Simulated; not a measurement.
`BB(Cl)N[SiH3]` and `BB(C)Cl` differ in one atom or group.

PBE0-D4/def2-TZVP geometries, multiplicity 1. Each molecule was computed in one conformer, which needn't be the lowest.

```csv
property,`BB(Cl)N[SiH3]`
HOMO–LUMO gap (ωB97M-V/def2-TZVPP) / eV,10.43
HOMO–LUMO gap (PBE0/def2-TZVPP) / eV,6.28
HOMO energy (ωB97M-V/def2-TZVPP) / eV,-10.43
HOMO–LUMO gap (B3LYP/def2-TZVPP) / eV,5.86
size of the dipole moment (B3LYP/def2-TZVPP) / D,2.21
HOMO energy (PBE/def2-TZVPP) / eV,-6.89
```

What does the change do to each property? (Estimate.)

Computed: 
| property | `BB(C)Cl` | shift |
| --- | --- | --- |
| HOMO–LUMO gap (ωB97M-V/def2-TZVPP) / eV | 10.28 | -0.15 |
| HOMO–LUMO gap (PBE0/def2-TZVPP) / eV | 6.10 | -0.18 |
| HOMO energy (ωB97M-V/def2-TZVPP) / eV | -10.19 | 0.24 |
| HOMO–LUMO gap (B3LYP/def2-TZVPP) / eV | 5.69 | -0.17 |
| size of the dipole moment (B3LYP/def2-TZVPP) / D | 1.41 | -0.80 |
| HOMO energy (PBE/def2-TZVPP) / eV | -6.63 | 0.26 |

With PBE0 the HOMO rises by 0.27 eV and the LUMO rises by 0.07 eV, so the gap narrows by about 0.20 eV. PBE moves the HOMO by 0.26 eV and ωB97M-V by 0.24 eV. Dipoles are sizes alone; their direction can turn.

B3LYP here is the variant with VWN-RPA as its local correlation; programs differ in this.

Positive LUMOs are unbound, so they and the gaps depend on the basis.

Wall-clock times of runs on species here (9 to 11 atoms): PBE0-D4/def2-TZVPP single point (2 runs), 3.3 to 6 s each on 2 to 4 threads; B97M-V/def2-TZVPP single point, 10 s on 2 threads; PBE0-D4/def2-TZVP relaxation (2 runs), 60 to 65 s each on 2 to 4 threads; PBE0-D4/def2-TZVP vibrational analysis, 2.2 min on 2 threads. They ran on Arm Neoverse N1 or Arm Neoverse V1. The hosts were shared, and the program was a development build.
